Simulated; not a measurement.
The numbers below are computed, except where a source is named.
All-electron atom: Am2+ in [Rn] 5f7.

Code: a radial shooting solver on a logarithmic mesh with Libxc functionals. Model: scalar-relativistic Kohn-Sham, LDA (Slater exchange, Perdew-Zunger correlation), spin-polarised, spherical densities, finite nucleus; open shells are filled with parallel spins first (spin-orbit coupling, left out, can overturn this in heavy ions); Fermi nuclear charge, rms radius 5.9048 fm.

Energy parts (hartree):
| part | energy |
|---|---|
| total | -30350.7971 |
| kinetic | 36125.9281 |
| electron-nucleus | -77202.8110 |
| Hartree | 11211.5259 |
| exchange-correlation | -485.4402 |

Orbitals (lengths in bohr, moments of r in powers of bohr; r(90%) holds 90 % of the orbital's charge):
1s down: occ. 1; eigenvalue (hartree) -4605.477; r(90%) 0.0242; <1/r> 129.8; <r^2> 0.0002392; <r^4> 1.653e-07
1s up: occ. 1; eigenvalue (hartree) -4605.477; r(90%) 0.0242; <1/r> 129.8; <r^2> 0.0002392; <r^4> 1.653e-07
2s up: occ. 1; eigenvalue (hartree) -872.3272; r(90%) 0.0855; <1/r> 30.64; <r^2> 0.003558; <r^4> 0.00002227
2s down: occ. 1; eigenvalue (hartree) -872.3257; r(90%) 0.0855; <1/r> 30.64; <r^2> 0.003558; <r^4> 0.00002227
2p up: occ. 3; eigenvalue (hartree) -717.2803; r(90%) 0.0840; <1/r> 25.16; <r^2> 0.003232; <r^4> 0.00002090
2p down: occ. 3; eigenvalue (hartree) -717.2789; r(90%) 0.0840; <1/r> 25.16; <r^2> 0.003232; <r^4> 0.00002090
3s up: occ. 1; eigenvalue (hartree) -222.8644; r(90%) 0.207; <1/r> 11.27; <r^2> 0.02279; <r^4> 0.0007840
3s down: occ. 1; eigenvalue (hartree) -222.8387; r(90%) 0.207; <1/r> 11.27; <r^2> 0.02279; <r^4> 0.0007839
3p up: occ. 3; eigenvalue (hartree) -180.1389; r(90%) 0.218; <1/r> 9.734; <r^2> 0.02473; <r^4> 0.0009562
3p down: occ. 3; eigenvalue (hartree) -180.1122; r(90%) 0.218; <1/r> 9.735; <r^2> 0.02472; <r^4> 0.0009561
3d up: occ. 5; eigenvalue (hartree) -144.6970; r(90%) 0.206; <1/r> 8.999; <r^2> 0.02064; <r^4> 0.0007410
3d down: occ. 5; eigenvalue (hartree) -144.6754; r(90%) 0.206; <1/r> 8.999; <r^2> 0.02064; <r^4> 0.0007408
4s up: occ. 1; eigenvalue (hartree) -58.13848; r(90%) 0.435; <1/r> 4.931; <r^2> 0.1045; <r^4> 0.01559
4s down: occ. 1; eigenvalue (hartree) -58.11939; r(90%) 0.435; <1/r> 4.930; <r^2> 0.1045; <r^4> 0.01559
4p up: occ. 3; eigenvalue (hartree) -44.18908; r(90%) 0.475; <1/r> 4.303; <r^2> 0.1229; <r^4> 0.02197
4p down: occ. 3; eigenvalue (hartree) -44.17142; r(90%) 0.475; <1/r> 4.302; <r^2> 0.1229; <r^4> 0.02196
4d up: occ. 5; eigenvalue (hartree) -30.73405; r(90%) 0.503; <1/r> 3.887; <r^2> 0.1335; <r^4> 0.02732
4d down: occ. 5; eigenvalue (hartree) -30.71470; r(90%) 0.503; <1/r> 3.887; <r^2> 0.1335; <r^4> 0.02728
4f up: occ. 7; eigenvalue (hartree) -16.69684; r(90%) 0.515; <1/r> 3.548; <r^2> 0.1301; <r^4> 0.02984
4f down: occ. 7; eigenvalue (hartree) -16.66972; r(90%) 0.515; <1/r> 3.548; <r^2> 0.1300; <r^4> 0.02972
5s up: occ. 1; eigenvalue (hartree) -13.47132; r(90%) 0.884; <1/r> 2.250; <r^2> 0.4389; <r^4> 0.2696
5s down: occ. 1; eigenvalue (hartree) -13.38639; r(90%) 0.882; <1/r> 2.257; <r^2> 0.4369; <r^4> 0.2671
5p up: occ. 3; eigenvalue (hartree) -9.08056; r(90%) 1.01; <1/r> 1.931; <r^2> 0.5616; <r^4> 0.4498
5p down: occ. 3; eigenvalue (hartree) -8.97363; r(90%) 1.00; <1/r> 1.938; <r^2> 0.5586; <r^4> 0.4452
5d up: occ. 5; eigenvalue (hartree) -4.62451; r(90%) 1.20; <1/r> 1.608; <r^2> 0.7747; <r^4> 0.9063
5d down: occ. 5; eigenvalue (hartree) -4.49749; r(90%) 1.20; <1/r> 1.614; <r^2> 0.7708; <r^4> 0.9000
6s up: occ. 1; eigenvalue (hartree) -2.41937; r(90%) 1.96; <1/r> 0.9567; <r^2> 2.132; <r^4> 6.541
6s down: occ. 1; eigenvalue (hartree) -2.29563; r(90%) 1.99; <1/r> 0.9466; <r^2> 2.175; <r^4> 6.849
6p up: occ. 3; eigenvalue (hartree) -1.38298; r(90%) 2.49; <1/r> 0.7507; <r^2> 3.328; <r^4> 16.55
6p down: occ. 3; eigenvalue (hartree) -1.28925; r(90%) 2.54; <1/r> 0.7340; <r^2> 3.467; <r^4> 18.14
5f up: occ. 7; eigenvalue (hartree) -0.64079; r(90%) 2.12; <1/r> 1.028; <r^2> 2.108; <r^4> 9.838
7s up: occ. 0; eigenvalue (hartree) -0.55621; r(90%) 4.77; <1/r> 0.3749; <r^2> 12.52; <r^4> 224.5
7s down: occ. 0; eigenvalue (hartree) -0.53025; r(90%) 4.90; <1/r> 0.3648; <r^2> 13.20; <r^4> 250.2
5f down: occ. 0; eigenvalue (hartree) -0.51766; r(90%) 2.28; <1/r> 0.9988; <r^2> 2.376; <r^4> 13.75
6d up: occ. 0; eigenvalue (hartree) -0.50688; r(90%) 4.01; <1/r> 0.4709; <r^2> 8.188; <r^4> 109.5
6d down: occ. 0; eigenvalue (hartree) -0.46393; r(90%) 4.23; <1/r> 0.4466; <r^2> 9.043; <r^4> 135.1
7p up: occ. 0; eigenvalue (hartree) -0.35950; r(90%) 6.22; <1/r> 0.2892; <r^2> 21.12; <r^4> 645.0
7p down: occ. 0; eigenvalue (hartree) -0.34405; r(90%) 6.42; <1/r> 0.2804; <r^2> 22.49; <r^4> 732.5
6f up: occ. 0; eigenvalue (hartree) -0.14446; r(90%) 10.7; <1/r> 0.1709; <r^2> 58.43; <r^4> 5388
6f down: occ. 0; eigenvalue (hartree) -0.14071; r(90%) 11.1; <1/r> 0.1653; <r^2> 63.42; <r^4> 6255

The highest occupied level is 5f up at -17.437 eV. Summed over all electrons, <r^2> = 55.94 bohr^2, which gives a Langevin (diamagnetic) susceptibility term of -44.3 x 10^-6 cm^3/mol. The spin density at the nucleus is -20.97 e/bohr^3 (1s 0.03, 2s -3.46, 3s -15.29, 4s 11.39, 5s -64.15, 6s 50.52).

Cost: the run behind this took 0.47 s of wall time on one thread (processor not recorded).
